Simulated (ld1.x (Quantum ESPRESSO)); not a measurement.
## Building the PAW potential for ruthenium (Wu–Cohen, fully relativistic).

```json
{
  "Element": "ruthenium",
  "Generator": "ld1.x (Quantum ESPRESSO) 7.5",
  "Type": "PAW",
  "Functional": "Wu–Cohen",
  "Relativity": "fully relativistic",
  "Frozen core": "[Ar] 3d10",
  "Valence charge": "16",
  "Reference configuration": "4s2 4p6 4d7 5s0 5p0 (charge +1)",
  "Partial waves": "4s (bound): rcut 1.30, rcutus 1.40 bohr; 5s (bound, empty): rcut 1.30, rcutus 1.40 bohr; 4p (bound): rcut 1.65, rcutus 1.85 bohr; 5p (bound, empty): rcut 1.65, rcutus 1.85 bohr; 4d (bound): rcut 1.20, rcutus 1.60 bohr; 4d channel at -0.4 Ry: rcut 1.20, rcutus 1.60 bohr",
  "Local potential": "all-electron potential smoothed inside 1.40 bohr (lloc = -1)",
  "Core correction": "a·sin(br)/r model core, default radius (core density twice the valence density)",
  "Augmentation charge": "BESSEL, radius 1.00 bohr"
}
```

Open shells are filled in proportion to 2j + 1 (rel_dist='average').

What the tests gave:

```json
{
 "Largest excitation error": "+46 meV (all-electron minus pseudo) for 4s2 4p5 4d7 5s1 5p0, out of 7 test configurations"
}
```

The ghost test of this file was not conclusive.

Generation and tests took about 2.4 s on one core of a shared server CPU.
